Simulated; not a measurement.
Input and output for (Et2In-mu-NHMe)2 (C10H28In2N2).

```yaml
crystal:
  periodic: [false, false, false]
  atoms:
    - {symbol: In, position_ang: [-1.069291, -0.916458, -1.121267]}
    - {symbol: C, position_ang: [-1.188182, -3.081670, -0.734338]}
    - {symbol: C, position_ang: [-0.335088, -3.520739, 0.459141]}
    - {symbol: C, position_ang: [-1.864636, 0.501784, -2.602059]}
    - {symbol: C, position_ang: [-1.539564, 0.174377, -4.062521]}
    - {symbol: N, position_ang: [-1.357280, 0.074181, 0.905823]}
    - {symbol: C, position_ang: [-2.344981, 1.157451, 0.986600]}
    - {symbol: In, position_ang: [0.828605, 0.643816, 1.156051]}
    - {symbol: C, position_ang: [1.643457, -0.716051, 2.689247]}
    - {symbol: C, position_ang: [0.664285, -1.036018, 3.822758]}
    - {symbol: C, position_ang: [0.929821, 2.804875, 0.751530]}
    - {symbol: C, position_ang: [2.344512, 3.373176, 0.604800]}
    - {symbol: N, position_ang: [1.127648, -0.374310, -0.855715]}
    - {symbol: C, position_ang: [1.755225, 0.411689, -1.924597]}
    - {symbol: H, position_ang: [-0.882813, -3.615060, -1.659157]}
    - {symbol: H, position_ang: [-2.257599, -3.334567, -0.573150]}
    - {symbol: H, position_ang: [-0.412485, -4.612947, 0.659357]}
    - {symbol: H, position_ang: [0.744363, -3.305784, 0.306831]}
    - {symbol: H, position_ang: [-0.626055, -3.007301, 1.400625]}
    - {symbol: H, position_ang: [-2.962418, 0.564711, -2.445303]}
    - {symbol: H, position_ang: [-1.457429, 1.496643, -2.318842]}
    - {symbol: H, position_ang: [-1.951599, 0.931483, -4.767099]}
    - {symbol: H, position_ang: [-0.445432, 0.131675, -4.247485]}
    - {symbol: H, position_ang: [-1.953845, -0.808168, -4.372117]}
    - {symbol: H, position_ang: [-1.595653, -0.645922, 1.602271]}
    - {symbol: H, position_ang: [-2.369768, 1.649881, 1.985798]}
    - {symbol: H, position_ang: [-2.100900, 1.948060, 0.247562]}
    - {symbol: H, position_ang: [-3.382410, 0.818303, 0.762003]}
    - {symbol: H, position_ang: [1.947210, -1.643939, 2.158447]}
    - {symbol: H, position_ang: [2.576038, -0.266000, 3.089829]}
    - {symbol: H, position_ang: [-0.268986, -1.512211, 3.450740]}
    - {symbol: H, position_ang: [1.096662, -1.738381, 4.570316]}
    - {symbol: H, position_ang: [0.356375, -0.126239, 4.381070]}
    - {symbol: H, position_ang: [0.378102, 3.322420, 1.564925]}
    - {symbol: H, position_ang: [0.337362, 2.972267, -0.174089]}
    - {symbol: H, position_ang: [2.342127, 4.465950, 0.391797]}
    - {symbol: H, position_ang: [2.949490, 3.229110, 1.524760]}
    - {symbol: H, position_ang: [2.904745, 2.890139, -0.223540]}
    - {symbol: H, position_ang: [1.671783, -1.236491, -0.711308]}
    - {symbol: H, position_ang: [1.783836, -0.124755, -2.900881]}
    - {symbol: H, position_ang: [2.801344, 0.713329, -1.687212]}
    - {symbol: H, position_ang: [1.183415, 1.347699, -2.091560]}
basis:
  gaussian: {orbitals: def2-mTZVP}
hamiltonian: {xc: {name: HF}}
output: {forces: true}
```

```sh
$ dft run in.yaml --threads 2 --pin off --events-out ev --progress --plain --max-ram 22528MiB --backend cuda --devices 0, --max-vram 18GiB
```

It prints (some lines left out):

```
Functional definition: HF
3962 factors; integrals over basis functions are off by at most 1.1e-3 eV
mean field evaluation 1: about -23997.9646 eV, gradient 7.2e1 eV
mean field evaluation 2: about -23997.9630 eV, gradient 7.2e1 eV
mean field evaluation 4: about -24011.2425 eV, gradient 7.8e0 eV
mean field evaluation 8: about -24011.4424 eV, gradient 4.2e-1 eV
mean field -24011.44319317 eV, -882.4042618084 hartree, gradient 2.6e-5 eV, S^2 0.000000; 0 other end points of the search recorded, 0 dependent functions left out
reference -24011.44319317 eV, -882.4042618084 hartree; 72, 72 occupied and 312, 312 virtual orbitals, 3962 factors
Total energy: -24011.44319317 eV, -882.4042618084 hartree
Atom 0 force     0.209389     0.151925     0.222812 eV/Å
Atom 1 force    -0.558691    -0.190209    -0.662803 eV/Å
Atom 2 force     0.462051    -0.430587     0.693981 eV/Å
Atom 3 force    -0.416031     0.402939     0.448535 eV/Å
Atom 4 force     0.111235    -0.049577    -0.898881 eV/Å
Atom 5 force    -0.156586    -0.656260     0.564709 eV/Å
Atom 6 force    -0.547333     0.632134     0.025301 eV/Å
Atom 7 force    -0.181916    -0.126876    -0.213151 eV/Å
Atom 8 force     0.742971    -0.034240    -0.276944 eV/Å
Atom 9 force    -0.475368    -0.302209     0.744356 eV/Å
Atom 10 force    -0.705603     0.163372     0.086107 eV/Å
Atom 11 force     0.759805     0.484443    -0.119007 eV/Å
Atom 12 force     0.427323    -0.761560     0.189779 eV/Å
Atom 13 force     0.373780     0.450994    -0.615030 eV/Å
Atom 14 force    -0.220031     0.259622     0.781991 eV/Å
Atom 15 force     0.847268     0.038058    -0.062012 eV/Å
Atom 16 force     0.048857     0.863968    -0.173690 eV/Å
Atom 17 force    -0.869818    -0.189082     0.073170 eV/Å
Atom 18 force     0.186753    -0.428595    -0.791010 eV/Å
Atom 19 force     0.813795     0.037601    -0.262224 eV/Å
Atom 20 force    -0.369536    -0.724786    -0.354527 eV/Å
Atom 21 force     0.322033    -0.598151     0.559243 eV/Å
Atom 22 force    -0.870634     0.044527     0.163627 eV/Å
Atom 23 force     0.294047     0.754923     0.265313 eV/Å
Atom 24 force     0.149285     0.933421    -0.789692 eV/Å
Atom 25 force     0.030762    -0.452400    -0.802158 eV/Å
Atom 26 force    -0.207352    -0.688489     0.638295 eV/Å
Atom 27 force     0.866563     0.234262     0.208123 eV/Å
Atom 28 force    -0.200736     0.667118     0.551939 eV/Å
Atom 29 force    -0.703220    -0.462833    -0.184031 eV/Å
Atom 30 force     0.786727     0.391988     0.296123 eV/Å
Atom 31 force    -0.329847     0.562996    -0.592565 eV/Å
Atom 32 force     0.266485    -0.688906    -0.447056 eV/Å
Atom 33 force     0.477458    -0.246472    -0.663452 eV/Å
Atom 34 force     0.520347     0.012171     0.715874 eV/Å
Atom 35 force    -0.001128    -0.863028     0.170556 eV/Å
Atom 36 force    -0.494662     0.107706    -0.685532 eV/Å
Atom 37 force    -0.463791     0.379107     0.651824 eV/Å
Atom 38 force    -0.534087     1.041343    -0.282574 eV/Å
Atom 39 force    -0.011376     0.400590     0.851550 eV/Å
Atom 40 force    -0.873449    -0.306805    -0.176013 eV/Å
Atom 41 force     0.494265    -0.814141     0.149146 eV/Å
Dipole moment:    -0.022948    -0.074035     0.014253 e Å
```

Hardware: 2 threads of AMD EPYC 7R13 on a shared host and a share (18 GiB) of an NVIDIA H100 80GB HBM3. Wall time 5.5 s, peak host memory 1.2 GiB.

In the def2 sets In takes a core potential; there is no spin–orbit coupling.
